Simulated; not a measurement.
Reactions of C2H8BGeN (`BC(=C)[NH][GeH3]`).

Computed with an electronic-structure code on PBE0-D4/def2-TZVP structures; ΔE is electronic, products minus reactants. CCSD(T)/CBS adds triple-zeta CCSD(T) − MP2 to the extrapolated MP2 energy (def2 sets, frozen cores). This one scheme is used for every species. DFT in def2-TZVPP. B3LYP here is the variant with VWN-RPA as its local correlation; programs differ in this. For Ge outer-core shells are correlated without core-valence functions, which leaves a few kJ/mol of doubt a bond. Scalar relativity is left out up to krypton. Each species was taken in one conformer, which may not be the lowest.

| reaction | CCSD(T)/CBS(def2) (eV) |
| --- | --- |
| `BC(=C)[NH][GeH3]` + H₂ → `BC=C` + `[NH2][GeH3]` | -0.56 |
| `BC(=C)[NH][GeH3]` + `[AlH2][CH2][SiH3]` → `[BH2][AlH][CH2][SiH3]` + `C=C[NH][GeH3]` | 0.59 |
| `BC(=C)[NH][GeH3]` + `COCO` → `BCOCO` + `C=C[NH][GeH3]` | ? |
| `BC(=C)[NH][GeH3]` + `F[SiH2]N[SiH3]` → `BN([SiH3])[SiH2]F` + `C=C[NH][GeH3]` | -0.95 |
| `BC(=C)[NH][GeH3]` + `O[SiH](O)F` → `BO[SiH](O)F` + `C=C[NH][GeH3]` | -1.07 |
| `BC(=C)[NH][GeH3]` + `O[SiH2]S[SiH3]` → `BO[SiH2]S[SiH3]` + `C=C[NH][GeH3]` | -1.11 |
| `BC(=C)[NH][GeH3]` + `N=C(O)[SiH3]` → `B/N=C(/O)[SiH3]` + `C=C[NH][GeH3]` | ? |
| `BC(=C)[NH][GeH3]` + `[OH][GeH3]` → `BC(=C)[O][GeH3]` + `[NH2][GeH3]` | 0.24 |

Question: Fill in the missing values. (Estimate.)

Answer: The calculation gave: `BC(=C)[NH][GeH3]` + `COCO` → `BCOCO` + `C=C[NH][GeH3]`: +0.27 eV; `BC(=C)[NH][GeH3]` + `N=C(O)[SiH3]` → `B/N=C(/O)[SiH3]` + `C=C[NH][GeH3]`: -0.83 eV.

Largest T1 diagnostic: 0.015, for `B/N=C(/O)[SiH3]`.

Wall-clock times of runs on species here (2 to 13 atoms): PBE0-D4/def2-TZVPP single point (19 runs), 0.05 to 6 s each on 2 to 4 threads, plus one NVIDIA H100 GPU for one of the runs; PBE0-D4/def2-TZVP vibrational analysis (12 runs), 0.15 s to 3.5 min each on 2 to 4 threads, plus one NVIDIA H100 GPU for one of the runs. They ran on various AMD EPYC, Arm Neoverse and Intel Xeon processors (where recorded). Some hosts and some GPUs were shared, so the times are rough. The program was a development build.
